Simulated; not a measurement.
Species: Cm2+. Configuration: [Rn] 5f8.

All-electron calculation, Dirac Kohn-Sham, PBE, spin-unpolarised, spherical densities, finite nucleus; open shells fill j = l - 1/2 first; Fermi nuclear charge, rms radius 5.8153 fm. Program: a radial shooting solver on a logarithmic mesh with Libxc functionals.

Energy parts (hartree):
| part | energy |
|---|---|
| total | -31338.9090 |
| kinetic | 39259.0045 |
| electron-nucleus | -81657.6112 |
| Hartree | 11577.7942 |
| exchange-correlation | -518.0965 |

Orbitals (lengths in bohr, moments of r in powers of bohr; r(max) is where P^2 peaks; r(90%) holds 90 % of the orbital's charge):
orbital  occ.  eigenvalue (hartree)    r(max)   <1/r>      <r>  r(90%)
1s1/2       2             -4717.526  0.007512   132.4  0.01281  0.0238
2s1/2       2             -895.9754   0.04546   33.81  0.05290  0.0840
2p1/2       2             -866.3722   0.03201   33.83  0.04254  0.0724
2p3/2       4             -692.2135   0.04148   23.94  0.05333  0.0868
3s1/2       2             -229.5751    0.1286   12.25   0.1380   0.204
3p1/2       2             -215.8232    0.1186   12.17   0.1292   0.196
3p3/2       4             -175.2481    0.1373   9.547   0.1486   0.223
3d3/2       4             -153.3751    0.1052   9.451   0.1278   0.199
3d5/2       6             -145.3456    0.1102   8.946   0.1334   0.206
4s1/2       2             -60.25199    0.2856   5.255   0.2987   0.428
4p1/2       2             -53.92080    0.2810   5.149   0.2961   0.429
4p3/2       4             -43.11627    0.3167   4.251   0.3337   0.482
4d3/2       4             -33.02761    0.3038   4.075   0.3287   0.486
4d5/2       6             -31.06950    0.3138   3.898   0.3397   0.502
4f5/2       6             -17.78577    0.2643   3.647   0.3250   0.501
4f7/2       8             -17.25716    0.2686   3.580   0.3303   0.509
5s1/2       2             -13.95209    0.5867   2.362   0.6145   0.867
5p1/2       2             -11.40610    0.6008   2.251   0.6356   0.904
5p3/2       4              -8.72168    0.6734   1.912   0.7157    1.02
5d3/2       4              -4.98009    0.7197   1.691   0.7918    1.15
5d5/2       6              -4.58067    0.7430   1.621   0.8198    1.19
6s1/2       2              -2.41923     1.243  0.9832    1.362    1.94
6p1/2       2              -1.67893     1.352  0.8691    1.522    2.20
6p3/2       4              -1.26170     1.561  0.7240    1.778    2.58
5f5/2       6              -0.63037    0.9192   1.073    1.259    2.05
5f7/2       2              -0.58242    0.9387   1.038    1.305    2.14
7s1/2       0              -0.54875     3.073  0.3695    3.404    4.85
6d3/2       0              -0.49756     2.154  0.4737    2.668    4.05
6d5/2       0              -0.47164     2.263  0.4500    2.795    4.23
7p1/2       0              -0.40207     3.628  0.3108    4.025    5.75
7p3/2       0              -0.34785     4.122  0.2761    4.530    6.45

The highest occupied level is 5f7/2 at -15.848 eV. The density falls to 0.001 e/bohr^3 at r = 3.68 bohr. For comparison, the ionisation energy in NIST's Atomic Spectra Database is 20.1 eV (semi-empirical). In exact Kohn-Sham theory the highest level is minus the ionisation energy, but local and semilocal functionals leave it too shallow, through self-interaction and a potential that decays too fast; potentials with the right tail come closer.

Beside tabulated values, note that spin-unpolarised runs miss the spin-polarisation part of the exchange energy of open shells.

The calculation behind this took 0.29 s (wall time) on one thread of Arm Neoverse N1. The host was shared, so the time is rough.
